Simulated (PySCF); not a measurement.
A PySCF script (with the pyscf-properties extension) for the NMR shieldings of `CC(C[Se][Si@H](C#C)F)=C`, C6H9FSeSi, on a GFN2-xTB geometry:

```python
import basis_set_exchange as bse
import numpy as np
from pyscf import gto, dft
from pyscf.prop import nmr

atoms = """
C     3.122460    1.177928   -0.208294
C     2.539495    0.289135    0.353769
Si    1.579731   -1.102699    1.103220
F     2.628930   -2.153643    1.712694
Se    0.448974   -2.240381   -0.498006
C    -0.455681   -0.685010   -1.364354
C    -1.407040    0.025247   -0.457838
C    -2.549848   -0.532035   -0.084447
C    -0.991715    1.397595   -0.023742
H     3.652048    1.956488   -0.678439
H     0.773992   -0.663991    2.232136
H    -0.971450   -1.131225   -2.215752
H     0.336658   -0.027150   -1.721753
H    -2.824131   -1.520437   -0.414077
H    -3.246275   -0.028854    0.563363
H    -1.701953    1.810569    0.687163
H    -0.002162    1.376056    0.431703
H    -0.940793    2.058726   -0.888988
"""
names = dict.fromkeys(["C", "Si", "F", "Se", "H"], "pcSseg-1")
basis = {el: gto.basis.parse(bse.get_basis(n, elements=[el], fmt="nwchem")) for el, n in names.items()}
mol = gto.M(atom=atoms, basis=basis, charge=0, verbose=0)
mf = dft.RKS(mol, xc="PBE0")
mf.grids.level = 2
mf.grids.alignment = dft.numint.BLKSIZE   # the property module wants whole blocks of grid points
mf.conv_tol = 1e-9
mf.kernel()

calc = nmr.RKS(mf)   # GIAO
C = mf.mo_coeff
Co = C[:, mf.mo_occ > 0]
resp = mf.gen_response(singlet=True, hermi=2)
def vind(x):   # induced exchange potential for any number of trial vectors
    d = np.einsum("pi,xij,qj->xpq", C, 2 * x.reshape(-1, C.shape[1], Co.shape[1]), Co, optimize=True)
    return np.einsum("xpq,pi,qj->xij", resp(d - d.transpose(0, 2, 1)), C, Co, optimize=True).ravel()
mo1, _ = nmr.rhf.solve_mo1(calc, with_cphf=vind)
sigma = calc.kernel(mo1)
for i, s in enumerate(sigma):   # ppm
    print("%2d %-2s %9.2f" % (i, mol.atom_pure_symbol(i), np.trace(s) / 3))
```

Question: What does it print?

Answer: 
```
 0 C      80.60
 1 C      98.29
 2 Si    349.53
 3 F     361.89
 4 Se   1706.37
 5 C     151.61
 6 C      32.04
 7 C      61.18
 8 C     158.67
 9 H      29.31
10 H      25.86
11 H      28.28
12 H      28.59
13 H      26.06
14 H      26.14
15 H      29.90
16 H      29.64
17 H      29.82
```

These numbers come from an equivalent density-fitted implementation of the same equations, which agrees with the script to about 0.01 ppm for H and up to a few tenths of a ppm for heavy atoms, so last digits may differ.

Relativistic effects, spin–orbit coupling among them, are left out; they matter for Se and for the light atoms bonded to it.

Size and cost of the density-fitted run: 229 basis functions, 100 s wall time on 1 thread of an Arm Neoverse N1, shared host; peak memory 1 GiB.
